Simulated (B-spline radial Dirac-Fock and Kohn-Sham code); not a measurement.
Energy-loss ionisation edge N4 (4d3/2) of Mt

System: the free meitnerium atom, configuration [Rn] 5f14 6d7 7s2 (predicted ground configuration). These are calculated numbers from an atomic code on a B-spline grid; the model is the first Born approximation with generalised oscillator strengths from a Dirac-Hartree-Slater potential (longitudinal and transverse terms; continuum final states only, so no white lines or fine structure). The edge is taken at 1484.9 eV (orbital energy of the model).

Partial cross sections σ(β, Δ) in barn, integrated over a window Δ above the edge and up to the collection semi-angle β, for parallel illumination:

```csv
E₀ (kV),β (mrad),Δ = 25 eV,Δ = 50 eV,Δ = 100 eV,Δ = 200 eV,Δ = 300 eV
60,50,37.6,103,266,624,924
60,100,54.0,141,378,961,1450
80,5,2.43,6.94,16.6,34.3,48.5
80,20,17.8,50.5,124,271,393
80,100,47.7,124,333,849,1290
120,10,?,?,?,?,?
120,20,18.5,52.6,130,287,419
120,100,39.6,104,276,703,1070
200,5,5.29,15.2,36.5,75.8,108
200,20,18.7,52.7,132,296,435
200,50,28.0,75.2,197,485,731
200,100,31.5,83.0,220,557,849
300,10,12.7,36.4,89.3,193,282
300,100,27.2,72.0,190,477,727
```

Q: Give the row for 120 kV and 10 mrad.

A: 9.45 b for 25 eV, 27.1 b for 50 eV, 65.6 b for 100 eV, 139 b for 200 eV, 199 b for 300 eV.
